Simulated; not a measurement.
Values are calculated unless marked as measured or tabulated.
Fm2+, configuration [Hg] 5f12 6p5.75 7p0.25 (fractional occupations, a model configuration).

Code: a radial shooting solver on a logarithmic mesh with Libxc functionals. Model: scalar-relativistic Kohn-Sham, PBE, spin-polarised, spherical densities, point nucleus; open shells are filled with parallel spins first (spin-orbit coupling, left out, can overturn this in heavy ions).

Energy parts (hartree):
total: -34732.6924
kinetic: 42688.8936
electron-nucleus: -89579.6909
Hartree: 12708.6661
exchange-correlation: -550.5612

Orbitals (lengths in bohr, moments of r in powers of bohr; r(max) is where P^2 peaks; r(90%) holds 90 % of the orbital's charge):
[
 {"orbital": "1s up", "occ.": "1", "eigenvalue (hartree)": "-5255.533", "r(max)": "0.006887", "r(90%)": "0.0224"},
 {"orbital": "1s down", "occ.": "1", "eigenvalue (hartree)": "-5255.532", "r(max)": "0.006887", "r(90%)": "0.0224"},
 {"orbital": "2s up", "occ.": "1", "eigenvalue (hartree)": "-1015.936", "r(max)": "0.04214", "r(90%)": "0.0788"},
 {"orbital": "2s down", "occ.": "1", "eigenvalue (hartree)": "-1015.935", "r(max)": "0.04214", "r(90%)": "0.0788"},
 {"orbital": "2p up", "occ.": "3", "eigenvalue (hartree)": "-814.3610", "r(max)": "0.03708", "r(90%)": "0.0789"},
 {"orbital": "2p down", "occ.": "3", "eigenvalue (hartree)": "-814.3603", "r(max)": "0.03708", "r(90%)": "0.0789"},
 {"orbital": "3s up", "occ.": "1", "eigenvalue (hartree)": "-263.5252", "r(max)": "0.1201", "r(90%)": "0.191"},
 {"orbital": "3s down", "occ.": "1", "eigenvalue (hartree)": "-263.5146", "r(max)": "0.1201", "r(90%)": "0.191"},
 {"orbital": "3p up", "occ.": "3", "eigenvalue (hartree)": "-208.7054", "r(max)": "0.1253", "r(90%)": "0.204"},
 {"orbital": "3p down", "occ.": "3", "eigenvalue (hartree)": "-208.6941", "r(max)": "0.1253", "r(90%)": "0.204"},
 {"orbital": "3d up", "occ.": "5", "eigenvalue (hartree)": "-167.6580", "r(max)": "0.1029", "r(90%)": "0.193"},
 {"orbital": "3d down", "occ.": "5", "eigenvalue (hartree)": "-167.6490", "r(max)": "0.1029", "r(90%)": "0.193"},
 {"orbital": "4s up", "occ.": "1", "eigenvalue (hartree)": "-70.67962", "r(max)": "0.2665", "r(90%)": "0.399"},
 {"orbital": "4s down", "occ.": "1", "eigenvalue (hartree)": "-70.67264", "r(max)": "0.2665", "r(90%)": "0.399"},
 {"orbital": "4p up", "occ.": "3", "eigenvalue (hartree)": "-52.86574", "r(max)": "0.2895", "r(90%)": "0.439"},
 {"orbital": "4p down", "occ.": "3", "eigenvalue (hartree)": "-52.85997", "r(max)": "0.2895", "r(90%)": "0.439"},
 {"orbital": "4d up", "occ.": "5", "eigenvalue (hartree)": "-37.22651", "r(max)": "0.2919", "r(90%)": "0.464"},
 {"orbital": "4d down", "occ.": "5", "eigenvalue (hartree)": "-37.22001", "r(max)": "0.2919", "r(90%)": "0.464"},
 {"orbital": "4f up", "occ.": "7", "eigenvalue (hartree)": "-21.41107", "r(max)": "0.2496", "r(90%)": "0.467"},
 {"orbital": "4f down", "occ.": "7", "eigenvalue (hartree)": "-21.40084", "r(max)": "0.2497", "r(90%)": "0.467"},
 {"orbital": "5s up", "occ.": "1", "eigenvalue (hartree)": "-16.67834", "r(max)": "0.5424", "r(90%)": "0.797"},
 {"orbital": "5s down", "occ.": "1", "eigenvalue (hartree)": "-16.64705", "r(max)": "0.5422", "r(90%)": "0.797"},
 {"orbital": "5p up", "occ.": "3", "eigenvalue (hartree)": "-10.98174", "r(max)": "0.6085", "r(90%)": "0.914"},
 {"orbital": "5p down", "occ.": "3", "eigenvalue (hartree)": "-10.94215", "r(max)": "0.6082", "r(90%)": "0.913"},
 {"orbital": "5d up", "occ.": "5", "eigenvalue (hartree)": "-5.63524", "r(max)": "0.6784", "r(90%)": "1.08"},
 {"orbital": "5d down", "occ.": "5", "eigenvalue (hartree)": "-5.58939", "r(max)": "0.6779", "r(90%)": "1.08"},
 {"orbital": "5f up", "occ.": "7", "eigenvalue (hartree)": "-0.80153", "r(max)": "0.8251", "r(90%)": "1.77"},
 {"orbital": "5f down", "occ.": "5", "eigenvalue (hartree)": "-0.75533", "r(max)": "0.8245", "r(90%)": "1.79"},
 {"orbital": "6s up", "occ.": "1", "eigenvalue (hartree)": "-2.83028", "r(max)": "1.138", "r(90%)": "1.77"},
 {"orbital": "6s down", "occ.": "1", "eigenvalue (hartree)": "-2.78570", "r(max)": "1.139", "r(90%)": "1.78"},
 {"orbital": "6p up", "occ.": "3", "eigenvalue (hartree)": "-1.52420", "r(max)": "1.392", "r(90%)": "2.30"},
 {"orbital": "6p down", "occ.": "2.75", "eigenvalue (hartree)": "-1.48982", "r(max)": "1.396", "r(90%)": "2.31"},
 {"orbital": "6d up", "occ.": "0", "eigenvalue (hartree)": "-0.52271", "r(max)": "2.065", "r(90%)": "3.97"},
 {"orbital": "6d down", "occ.": "0", "eigenvalue (hartree)": "-0.50201", "r(max)": "2.084", "r(90%)": "3.96"},
 {"orbital": "7s up", "occ.": "0", "eigenvalue (hartree)": "-0.61473", "r(max)": "2.849", "r(90%)": "4.57"},
 {"orbital": "7s down", "occ.": "0", "eigenvalue (hartree)": "-0.59603", "r(max)": "2.853", "r(90%)": "4.52"},
 {"orbital": "7p up", "occ.": "0.25", "eigenvalue (hartree)": "-0.40212", "r(max)": "3.804", "r(90%)": "6.09"},
 {"orbital": "7p down", "occ.": "0", "eigenvalue (hartree)": "-0.37761", "r(max)": "3.765", "r(90%)": "5.96"}
]

The highest occupied level is 7p up at -10.942 eV. The configuration is held as typed, so some empty levels lie below it. Summed over all electrons, <r^2> = 56.45 bohr^2, which gives a Langevin (diamagnetic) susceptibility term of -44.7 x 10^-6 cm^3/mol. Spin moment in Bohr magnetons: 2.5. The density falls to 0.001 e/bohr^3 at r = 3.68 bohr.

Time and hardware: the calculation behind this took 0.48 s (wall time) on one thread (processor not recorded).
